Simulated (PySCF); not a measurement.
Structure from NMR data

The spectra below were simulated for a compound CH6B3N3O.

1H NMR (500 MHz, computed): δ 8.70 (s, 1H), 5.94 (br s, 2H), 5.29 (br, 2H), 4.82 (br, 1H).

13C{1H} NMR (computed): δ 173.6 (CH).

Calculated, not measured (PySCF 2.14.0 with density-fitted response routines): GIAO PBE0/pcSseg-1 shieldings, PBE0-D3(BJ)/def2-SVP structure, J couplings at B3LYP/pcJ-1 (spin–dipole term only in couplings to heteroatoms). One conformer, no relativistic terms, no solvent model, one averaged value for each set of equivalent atoms.

δ = σ(ref) − σ, references computed at the same level: TMS for 1H and 13C.

Propose a structure and justify it.

Results:


- Carbon types of the structure: 1 × CH, leaving 5 H on heteroatoms.
- δC 173.6: amide carbonyl carbon; it is a carbonyl in resonance with an O or N lone pair, the region of acids, esters and amides.
- δH 8.70: hydrogen on an amide carbonyl carbon.
- δH 5.94: hydrogen on a nitrogen bonded to 2 B, in a 6-membered ring; labile proton, position sensitive to the medium.
- δH 5.29, 4.82: hydrogen on a boron bonded to 2 N, in a 6-membered ring.

The compound is `O=CN1BNBNB1`.

This is the structure that produced the data.

Exchangeable OH/NH protons stand at their gas-phase positions; hydrogen bonding in a real sample shifts them, mostly to higher δ. Hydrogens on boron are broadened and split by 11B (spin 3/2, 80 %) and 10B (spin 3). Shifts are as computed. Against solution values, carbons near 30 ppm lie about +2 ppm off and those near 130 ppm about +5 ppm. Of 1211 compounds with measured shifts, 218 miss one by over three times the rms of a fit or turn the order of signals round; such compounds aren't used in these exercises. Couplings to exchangeable protons are dropped.

Wall time of the runs with 14 atoms in the input: PBE0/pcSseg-1 NMR shielding, 45 s; B3LYP/pcJ-1 indirect spin-spin coupling, 2.7 min. They ran on one thread of Intel Xeon at 2.5 GHz. The times give a sense of scale, and aren't a controlled comparison. The hosts were shared with other jobs, which can slow a run.
